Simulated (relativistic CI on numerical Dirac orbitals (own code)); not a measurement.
Electric-dipole lines of Mt84+

Method of calculation: Dirac-Coulomb-Breit CI, KLI orbitals optimised for each configuration, model QED, unscaled Slater integrals (own radial code, finite nucleus).

CI space (outside the closed core [Ne]): 3s2 3p6 3d7, 3s2 3p5 3d8, 3s2 3p4 3d9, 3s 3p6 3d8, 3p6 3d9, 3s 3p5 3d9, 3s2 3p6 3d6 4s, 3s2 3p6 3d6 4p, 3s2 3p4 3d8 4s, 3s2 3p6 3d6 4d, 3s2 3p5 3d7 4s, 3s2 3p6 3d6 4f, 3s2 3p4 3d8 4p, 3s2 3p6 3d5 4s2, 3s2 3p5 3d7 4p, 3s2 3p6 3d6 5s. Levels of other configurations are missing.

```tsv
λ vac (Å)	Lower	Upper	A (s⁻¹)	log gf	S velocity/length
2.4800	3s2 3p6 3d7 4F_9/2 [1]	3s2 3p5 3d7 4s 4G°_11/2 [199]	1.09e+14	0.08	0.96
2.4831	3s2 3p6 3d7 4F_9/2 [1]	3s2 3p5 3d7 4s 4G°_11/2 [198]	1.08e+14	0.08	0.95
2.6760	3s2 3p6 3d7 4F_9/2 [1]	3s2 3p6 3d6 4p 2H°_11/2 [139]	7.53e+13	-0.01	0.98
2.6768	3s2 3p6 3d7 4F_9/2 [1]	3s2 3p6 3d6 4p 4F°_9/2 [138]	6.83e+13	-0.13	0.99
2.6811	3s2 3p6 3d7 4F_9/2 [1]	3s2 3p6 3d6 4p 4D°_7/2 [133]	5.74e+13	-0.31	0.99
4.0940	3s2 3p6 3d7 2H_9/2 [15]	3s2 3p5 3d8 2F°_7/2 [75]	1.14e+14	0.36	0.91
4.1114	3s2 3p6 3d7 2G_7/2 [16]	3s2 3p5 3d8 2D°_5/2 [73]	1.01e+14	0.19	0.91
4.1154	3s2 3p5 3d8 2G°_9/2 [39]	3s2 3p4 3d9 2F_7/2 [127]	1.45e+14	0.47	0.95
4.1200	3s2 3p6 3d7 4F_9/2 [5]	3s2 3p5 3d8 2G°_9/2 [61]	5.18e+13	0.12	0.93
4.1276	3s2 3p6 3d7 4F_7/2 [4]	3s2 3p5 3d8 4D°_7/2 [60]	4.85e+13	0.00	0.93
4.1281	3s2 3p5 3d8 2H°_11/2 [32]	3s2 3p4 3d9 2G_9/2 [115]	1.68e+14	0.63	0.95
4.1370	3s2 3p6 3d7 2H_11/2 [7]	3s2 3p5 3d8 2G°_9/2 [61]	1.17e+14	0.48	0.90
4.1386	3s2 3p6 3d7 4F_9/2 [5]	3s2 3p5 3d8 4D°_7/2 [60]	4.79e+13	-0.01	0.91
4.1403	3s2 3p6 3d7 2F_7/2 [10]	3s2 3p5 3d8 2F°_5/2 [63]	9.45e+13	0.16	0.92
4.1582	3s2 3p6 3d7 4P_5/2 [8]	3s2 3p5 3d8 4D°_7/2 [60]	5.89e+13	0.09	0.97
4.1659	3s2 3p6 3d7 2H_9/2 [15]	3s2 3p5 3d8 2H°_9/2 [69]	6.98e+13	0.26	0.92
4.3315	3s2 3p4 3d9 4F_9/2 [50]	3s 3p5 3d9 2F°_7/2 [187]	1.43e+14	0.51	0.97
4.3502	3s2 3p5 3d8 2F°_7/2 [21]	3s 3p6 3d8 2D_5/2 [71]	9.98e+13	0.23	0.99
4.3528	3s2 3p5 3d8 4G°_11/2 [19]	3s 3p6 3d8 4F_9/2 [70]	1.26e+14	0.55	0.97
4.3617	3s2 3p5 3d8 4G°_9/2 [29]	3s 3p6 3d8 4F_7/2 [89]	1.07e+14	0.39	0.97
4.3750	3s2 3p5 3d8 2H°_11/2 [32]	3s 3p6 3d8 2G_9/2 [92]	7.66e+13	0.34	0.95
4.3999	3s2 3p5 3d8 4F°_9/2 [22]	3s 3p6 3d8 4F_9/2 [70]	5.84e+13	0.23	1.01
11.464	3s2 3p6 3d7 4F_9/2 [1]	3s2 3p5 3d8 2F°_7/2 [24]	1.20e+13	0.28	0.79
11.544	3s2 3p6 3d7 4F_7/2 [4]	3s2 3p5 3d8 2D°_5/2 [37]	5.88e+12	-0.15	0.80
11.592	3s2 3p6 3d7 4F_9/2 [5]	3s2 3p5 3d8 2G°_7/2 [38]	9.59e+12	0.19	0.79
11.638	3s2 3p6 3d7 2D_5/2 [3]	3s2 3p5 3d8 2P°_3/2 [27]	8.94e+12	-0.14	0.84
11.672	3s2 3p6 3d7 2H_11/2 [7]	3s2 3p5 3d8 2G°_9/2 [39]	9.73e+12	0.30	0.77
11.684	3s2 3p5 3d8 2F°_7/2 [24]	3s2 3p4 3d9 2D_5/2 [54]	1.53e+13	0.27	0.90
11.819	3s2 3p6 3d7 2D_5/2 [3]	3s2 3p5 3d8 2D°_5/2 [26]	6.13e+12	-0.11	0.88
11.960	3s2 3p6 3d7 4F_9/2 [1]	3s2 3p5 3d8 4F°_9/2 [22]	6.06e+12	0.11	0.83
```

Terms are leading LS components. Brackets give the number of a level in order of energy, since labels repeat. The list gives strong lines, with weight on those to low levels, among the lowest 200 of 2739 levels, so that lines to higher ones, which can be the strongest, are missing. Levels whose partners in the same complex of configurations lie outside the list can be far off, and so can their lines. Rates are taken at the computed energies, electric ones in the length gauge. A velocity-to-length ratio far from 1 marks an uncertain rate.

At this charge energies of transitions that change n are usually good to better than 1 %, and those within a shell (Δn = 0) to a few per cent.

LS names give the leading component of a level, which can be under half, so a name can repeat, a term be missing and a line seem to break the LS rules.

The calculation behind this took 2.5 s of wall time on one thread (processor not recorded).
